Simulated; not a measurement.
**H2In2NSi−: which of two structures lies lower**

Structure a is a singlet given by its coordinates and structure b is a singlet given by its coordinates. Both are isolated ions in the gas phase, relaxed with B3LYP-D3(BJ)/def2-SVPD.

a (Å):

```yaml
atoms:
  - { symbol: In, position_ang: [0.5715, 0.3885, -0.1104] }
  - { symbol: In, position_ang: [-2.4797, 1.1807, -0.2094] }
  - { symbol: N, position_ang: [-2.4323, 1.5574, 1.9784] }
  - { symbol: Si, position_ang: [-0.8659, 1.2014, 2.3056] }
  - { symbol: H, position_ang: [1.9828, 1.4181, -0.6152] }
  - { symbol: H, position_ang: [1.2603, -1.2943, -0.1281] }
```

Close contacts (Å): In1–In2 3.15, In1–Si4 2.93, In2–N3 2.22, In2–Si4 2.99, N3–Si4 1.64, In1–H5 1.82, In1–H6 1.82.

b (Å):

```yaml
atoms:
  - { symbol: In, position_ang: [-1.9927, 0.3115, -1.3321] }
  - { symbol: In, position_ang: [1.7409, -3.8236, -1.1942] }
  - { symbol: N, position_ang: [0.0146, -3.1311, -0.3625] }
  - { symbol: Si, position_ang: [-1.2329, -2.0922, -0.0781] }
  - { symbol: H, position_ang: [-2.2624, -2.7521, 0.8852] }
  - { symbol: H, position_ang: [-1.3048, 1.2307, 0.1680] }
```

Close contacts (Å): In1–Si4 2.82, In2–N3 2.04, N3–Si4 1.65, In1–H6 1.89, Si4–H5 1.56.

**Question.** Estimate E(b) − E(a) at the level CCSD(T)/def2-SVPD + ΔMP2/def2-TZVPPD.

**Answer.** Calculated at CCSD(T)/def2-SVPD + ΔMP2/def2-TZVPPD: E(b) − E(a) = +6.2 kcal/mol, so structure a lies lower.

How the difference moves with the method:

| level | geometry | E(b) − E(a) (kcal/mol) | departure from the last row (kcal/mol) | job, with rough time for the two |
| --- | --- | --- | --- | --- |
| B3LYP-D3(BJ)/def2-SVPD | B3LYP-D3(BJ)/def2-SVPD | −0.8 | −7.0 | optimisation, 3.4 min |
| HF/def2-SVPD | B3LYP-D3(BJ)/def2-SVPD | −8.2 | −14.4 | part of the CCSD(T) run |
| MP2/def2-SVPD | B3LYP-D3(BJ)/def2-SVPD | +8.5 | +2.3 | part of the CCSD(T) run |
| CCSD(T)/def2-SVPD | B3LYP-D3(BJ)/def2-SVPD | +5.5 | −0.7 | single point |
| CCSD(T)/def2-SVPD + ΔMP2/def2-TZVPPD | B3LYP-D3(BJ)/def2-SVPD | +6.2 |  | single point, 81 s |

B3LYP-D3(BJ)/def2-SVPD, HF/def2-SVPD put the two in the other order. The largest departure from CCSD(T)/def2-SVPD + ΔMP2/def2-TZVPPD is that of HF/def2-SVPD, 14.4 kcal/mol. Levels run at GFN2-xTB geometries aren't shown. The last row adds to CCSD(T) the change of the MP2 difference between the two basis sets, here +0.7 kcal/mol.

With harmonic frequencies from B3LYP-D3(BJ)/def2-SVPD (ideal gas, rigid rotor, one conformer each, 298.15 K, 1 atm): on the last row, ΔE + ΔZPE = +6.4 kcal/mol. A mode under 50 cm⁻¹ makes harmonic enthalpies and free energies unreliable, so none is given.

The T1 diagnostic of structure b is large, so the coupled-cluster value is less sure. The correlated steps freeze 14 core orbitals; the filled d shell of In is correlated, in a basis made for valence electrons. Atoms past krypton carry core potentials in the def2 sets and no spin–orbit term is included. Run with an electronic-structure code; the last row on 2 threads of Intel(R) Xeon(R) Platinum 8259CL CPU @ 2.50GHz (Skylake/Cascade Lake) on a shared host.

Timing: 10 timed runs behind this (inputs of 6 atoms) took 14 s to 2.7 min of wall time each (median 38 s), on 2 threads of Intel Xeon Platinum 8259CL (Skylake/Cascade Lake). Launch command: `dft run input.yaml --threads 2 --pin off --max-ram 4350MiB --events-out events.jsonl --progress --plain --runs-dir runs`. The machines were shared with other jobs. The program was a development build.
